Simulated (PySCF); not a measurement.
Predicted microwave data (CAM-B3LYP/def2-SVPD in PySCF (dipole) on a GFN2-xTB geometry, gas phase) for one isomer of C3H3F3SSi:

| Property | Result |
| --- | --- |
| Rotational constants | A = 1468, B = 1256, C = 776.9 MHz |
| Dipole components | \|μa\| = 1.83 D, \|μb\| = 1.05 D, \|μc\| = 0.00 D |
| Inertial defect | -96.14 u·Å² |
| κ | 0.39 |

Problem. Which structure is it? (One computed conformer of each.)
A. `[F:1][C:2](=[C:3]=[S:4])[SiH2:5][CH:6]([F:7])[F:8]` with F1–C2–Si5–C6 180°, C2–Si5–C6–F7 58°
B. `[CH:1]#[C:2][Si@H:3]([SH:4])[C:5]([F:6])([F:7])[F:8]` with C2–Si3–S4–H -91°
C. `CC(=C=S)[Si](F)(F)F`
D. `[F:1][SiH2:2][C@H:3]([F:4])[C:5]([F:6])=[C:7]=[S:8]` with F1–Si2–C3–F4 -169°, Si2–C3–C5–F6 31°
E. `[F:1][C:2]([F:3])([F:4])[C:5]#[C:6][SiH2:7][SH:8]` with C6–Si7–S8–H -58°

Solution. A. It is FC(=C=S)[SiH2]C(F)F, an asymmetric top, point group Cs. The candidates at the same level (rigid rotor, commonest isotopes):

| SMILES | A (MHz) | B (MHz) | C (MHz) | μa (D) | μb (D) | μc (D) | Δ (u·Å²) | point group | rotor |
| --- | --- | --- | --- | --- | --- | --- | --- | --- | --- |
| F[SiH2][C@H](F)C(F)=C=S | 2348 | 711.2 | 661.7 | 0.17 | 0.25 | 0.85 | -162.02 | C1 | near-prolate asymmetric top |
| FC(F)(F)C#C[SiH2]S | 3226 | 493.4 | 466.2 | 2.04 | 1.16 | 0.62 | -96.91 | C1 | near-prolate asymmetric top |
| C#C[Si@H](S)C(F)(F)F | 1537 | 1247 | 830.8 | 1.88 | 1.08 | 0.25 | -125.68 | C1 | asymmetric top |
| FC(=C=S)[SiH2]C(F)F | 1468 | 1256 | 776.9 | 1.83 | 1.05 | 0.00 | -96.14 | Cs | asymmetric top |
| CC(=C=S)[Si](F)(F)F | 2251 | 857.1 | 729.3 | 1.83 | 2.15 | 0.03 | -121.18 | near Cs | asymmetric top |

`FC(F)(F)C#C[SiH2]S` has A 120 % too high; `C#C[Si@H](S)C(F)(F)F` has C 7 % too high; `F[SiH2][C@H](F)C(F)=C=S` has A 60 % too high; `CC(=C=S)[Si](F)(F)F` has A 53 % too high. In the right answer the mirror of this Cs structure is the ab plane, so μc vanishes by symmetry (the 0.01 D computed is a residue). No structure here is proved a minimum.

Cost: 5 timed runs behind this (TDDFT CAM-B3LYP/def2-SVPD; inputs of 11 atoms) took 50 to 76 s of wall time each (median 73 s), on one thread of Arm Neoverse N1 or Arm Neoverse V1. The hosts were shared with other jobs, which can slow a run.
